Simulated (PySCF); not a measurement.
Identify the unknown among the candidates.

All candidates are C6H13NSi2.

- NMR, other nuclei: isotropic shieldings of nuclei other than C and H, by class: 233 (1 N), 398 (2 Si) ppm [GIAO PBE0/pcSseg-1]
- Rotational structure: rotational constants A, B, C: 1.615, 0.654, 0.602 GHz [GFN2-xTB]
- 1H NMR: chemical shifts (computed TMS as zero) by class: 6.76 (1 H), 6.58 (1 H), 6.22 (1 H), 5.67 (1 H), 5.58 (1 H), 5.20 (1 H), 5.15 (1 H), 4.73 (6 H) ppm [GIAO PBE0/pcSseg-1]
- 13C NMR: chemical shifts (computed TMS as zero) by class: 162.7 (1 C), 144.8 (1 C), 140.7 (1 C), 139.4 (1 C), 126.9 (1 C), 117.4 (1 C) ppm [GIAO PBE0/pcSseg-1]
- Dipole: 0.39 D [PBE0/pcSseg-1]

The electronic properties come from PySCF, for the isolated species, density fitting. Levels stand in brackets. Geometry: GFN2-xTB, one conformer, isolated molecule. NMR values are class means; diastereotopic atoms form classes of their own.

Problem. Which candidate is it?
A. `C#C[Si@]1(C)C[C@@H](N[SiH3])C1`
B. `C#CCN(C)[SiH2]/C=C\[SiH3]`
C. `C=C/C=C/C(=C)N([SiH3])[SiH3]`

Solution. C. It is `C=C/C=C/C(=C)N([SiH3])[SiH3]`. Numbering: `[CH2:1]=[CH:2]/[CH:3]=[CH:4]/[C:5](=[CH2:6])[N:7]([SiH3:8])[SiH3:9]`. Its formula, C6H13NSi2, gives 3 degrees of unsaturation: 0 rings and 3 π bonds in the structure found. 6 carbons fall into 6 classes; from least to most shielded: vinylic carbon bearing nitrogen [C5] (162.7 ppm), alkene CH carbon [C2] (144.8 ppm), alkene CH carbon [C3] (140.7 ppm), alkene CH carbon [C4] (139.4 ppm), terminal =CH2 carbon [C1] (126.9 ppm), terminal =CH2 carbon [C6] (117.4 ppm). Hydrogen classes from least to most shielded: 1 H on an alkene CH carbon, C2 (6.76 ppm), 1 H on an alkene CH carbon, C3 (6.58 ppm), 1 H on an alkene CH carbon, C4 (6.22 ppm), 1 H on a terminal =CH2 carbon, C1 (5.67 ppm), 1 H on a terminal =CH2 carbon, C1 (5.58 ppm), 1 H on a terminal =CH2 carbon, C6 (5.20 ppm), 1 H on a terminal =CH2 carbon, C6 (5.15 ppm), 6 H on 2 SiH3 silicons, Si8/Si9 (4.73 ppm). The other shieldings belong to: 233 ppm, nitrogen bridging silicon atoms [N7]; 398 ppm, SiH3 silicon [Si8/Si9]. The optimised geometry has point group C1 and is an asymmetric top.

The others, at the same levels:
- `C#C[Si@]1(C)C[C@@H](N[SiH3])C1` fails: it has 5 carbon classes against 6; its computed 13C shifts are 103.9 (1 C), 91.6 (1 C), 49.3 (1 C), 34.9 (2 C), 1.4 (1 C) ppm, 1H shifts are 4.60 (3 H), 3.30 (1 H), 2.38 (2 H), 2.00 (1 H), 1.05 (2 H), 0.40 (3 H), -0.02 (1 H) ppm and rotational constant A is 2.387 GHz (against 1.615 GHz).
- `C#CCN(C)[SiH2]/C=C\[SiH3]` fails: its computed 13C shifts are 160.1 (1 C), 151.8 (1 C), 86.2 (1 C), 78.6 (1 C), 45.4 (1 C), 36.8 (1 C) ppm, 1H shifts are 7.39 (1 H), 7.28 (1 H), 5.09 (2 H), 4.13 (3 H), 3.77 (2 H), 2.73 (3 H), 1.71 (1 H) ppm and rotational constant A is 2.572 GHz (against 1.615 GHz).

Each candidate is one conformer, not necessarily the lowest. Dipoles, sizes and rotational constants follow the conformer. The torsions of the flexible species, by atom-mapped SMILES:
- `[CH2:1]=[CH:2]/[CH:3]=[CH:4]/[C:5](=[CH2:6])[N:7]([SiH3:8])[SiH3:9]`: C1–C2–C3–C4 -178°, C3–C4–C5–C6 -166°, C4–C5–N7–Si8 72°
- `[CH:1]#[C:2][Si@:3]1([CH3:4])[CH2:5][C@@H:6]([NH:7][SiH3:8])[CH2:9]1`: C5–C6–N7–Si8 -87°
- `[CH:1]#[C:2][CH2:3][N:4]([CH3:5])[SiH2:6]/[CH:7]=[CH:8]\[SiH3:9]`: C2–C3–N4–C5 69°, C3–N4–Si6–C7 -158°, N4–Si6–C7–C8 -172°

Run times: 3 timed runs behind this (PBE0/pcSseg-1 NMR shielding; inputs of 22 atoms) needed 99 s to 2.6 min of wall time each, on one thread of Arm Neoverse N1 or Intel Xeon at 2.5 GHz (where recorded). Some hosts were shared, so the times are rough.
